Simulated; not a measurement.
The rutherfordium ion Rf11+, 93 electrons, occupied as [Hg] 5f(5/2: 6, 7/2: 5) 6p(1/2: 2, 3/2: 0) (not the ground configuration). Method: Dirac Kohn-Sham, BLYP, spin-unpolarised, spherical densities, finite nucleus; Fermi nuclear charge, rms radius 5.95 fm (estimated from 0.836 A^(1/3) + 0.57 fm); computed with a radial shooting solver on a logarithmic mesh with Libxc functionals.

Normalised radial functions P(r) = r R(r) (large component), r in bohr:

r            5d3/2    6s1/2
0.0008561   0.0001   0.1062
0.0009887   0.0002   0.1146
0.001133    0.0002   0.1227
0.001308    0.0003   0.1315
0.001511    0.0004   0.1403
0.001745    0.0005   0.1489
0.002015    0.0007   0.1570
0.002327    0.0010   0.1643
0.002688    0.0014   0.1703
0.003104    0.0019   0.1747
0.003585    0.0026   0.1768
0.00414     0.0036   0.1759
0.004743    0.0049   0.1716
0.005477    0.0067   0.1627
0.006326    0.0093   0.1483
0.007306    0.0129   0.1277
0.008437    0.0179   0.1002
0.009744    0.0248   0.0654
0.01125     0.0343   0.0235
0.013       0.0471  -0.0248
0.01501     0.0644  -0.0776
0.01733     0.0873  -0.1319
0.02002     0.1173  -0.1831
0.02293     0.1534  -0.2234
0.02649     0.2009  -0.2506
0.03059     0.2586  -0.2546
0.03533     0.3258  -0.2283
0.0408      0.4000  -0.1676
0.04712     0.4758  -0.0732
0.05441     0.5443   0.0469
0.06284     0.5924   0.1757
0.07258     0.6037   0.2876
0.08382     0.5602   0.3518
0.09603     0.4550   0.3431
0.1109      0.2691   0.2450
0.1281      0.0144   0.0631
0.1479     -0.2807  -0.1650
0.1708     -0.5656  -0.3736
0.1973     -0.7744  -0.4854
0.2278     -0.8400  -0.4396
0.2631     -0.7161  -0.2226
0.3039     -0.3974   0.1131
0.3509      0.0693   0.4557
0.4053      0.5914   0.6705
0.4643      1.0321   0.6616
0.5363      1.3465   0.4019
0.6193      1.4497  -0.0496
0.7153      1.3491  -0.5560
0.826       1.1058  -0.9677
0.954       0.8035  -1.1813
1.102       0.5171  -1.1699
1.272       0.2925  -0.9806
1.469       0.1435  -0.7037
1.697       0.0601  -0.4315
1.944       0.0224  -0.2334
2.245       0.0064  -0.1022
2.593       0.0015  -0.0364
2.995       0.0003  -0.0101
3.459       0.0000  -0.0021
3.994       0.0000  -0.0003

5d3/2: eigenvalue -358.60 eV, 2 radial nodes at r = 0.129, 0.344 bohr, <r> = 0.664 bohr, 90 % of the charge inside 0.959 bohr. 6s1/2: eigenvalue -242.63 eV, 5 radial nodes at r = 0.0121, 0.0516, 0.133, 0.290, 0.611 bohr, <r> = 1.07 bohr, 90 % of the charge inside 1.49 bohr.

The calculation behind this took 0.25 s on one thread (processor not recorded).
